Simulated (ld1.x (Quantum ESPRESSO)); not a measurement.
**Scattering properties, TM potential for Ga**

| Quantity | Value |
| --- | --- |
| Element | gallium (Ga) |
| Generator | ld1.x (Quantum ESPRESSO) 7.5 |
| Type | norm-conserving Troullier–Martins (Kleinman–Bylander form) |
| Functional | PBE |
| Relativity | scalar-relativistic |
| Frozen core | [Ar] |
| Valence charge | 13 |
| Reference configuration | 3d10 4s2 4p0.5 (charge +0.5) |
| Partial waves | 4p (bound): rc 2.50 bohr; 3d (bound): rc 1.40 bohr; 4s (bound): rc 1.95 bohr |
| Local potential | the s channel |
| Core correction | Bessel-smoothed model core, default radius (core density twice the valence density) |

The phase is arctan(r·u′/u) with u = r·R(r), unwrapped; energies in Ry, scanned from -4 to 5 Ry. A pole is an energy at which the radial function vanishes at the test radius. The pseudo phase is shifted by a multiple of π to meet the all-electron one at the reference energy, and phase errors are pseudo minus all-electron; the curves can meet again beyond the range given. Levels narrower than the energy grid can be missing from the lists of poles.

| channel | radius (bohr) | reference energy (Ry) | poles, all-electron | poles, pseudo | unbroken range about the reference energy with phases within 0.05 rad | phase error 1 Ry above the reference energy (rad) |
| --- | --- | --- | --- | --- | --- | --- |
| s | 2.71 | -0.91 | 0.01 | -0.00 | below 1.9 | -0.002 |
| p | 2.71 | -0.41 | 1.05 | 1.04 | below 3.7 | -0.001 |
| d | 2.71 | -1.69 | -1.66, 2.92 | -1.66, 3.59 | below 0.1 | +0.008 |

Phases in the s channel:

| E (Ry) | all-electron | pseudo |
| --- | --- | --- |
| -4.00 | 1.351 | 1.350 |
| -3.52 | 1.327 | 1.327 |
| -3.04 | 1.295 | 1.294 |
| -2.56 | 1.244 | 1.243 |
| -2.08 | 1.149 | 1.148 |
| -1.60 | 0.899 | 0.898 |
| -1.12 | -0.248 | -0.249 |
| -0.64 | -1.291 | -1.291 |
| -0.16 | -1.528 | -1.529 |
| 0.32 | -1.634 | -1.637 |
| 0.80 | -1.711 | -1.718 |
| 1.28 | -1.789 | -1.803 |
| 1.76 | -1.895 | -1.932 |
| 2.24 | -2.093 | -2.213 |
| 2.72 | -2.618 | -3.107 |
| 3.20 | -3.707 | -4.101 |
| 3.68 | -4.250 | -4.415 |
| 4.16 | -4.447 | -4.543 |
| 4.64 | -4.544 | -4.616 |

Timing: the calculation behind this needed 2.7 s (wall time) on one thread (processor not recorded).
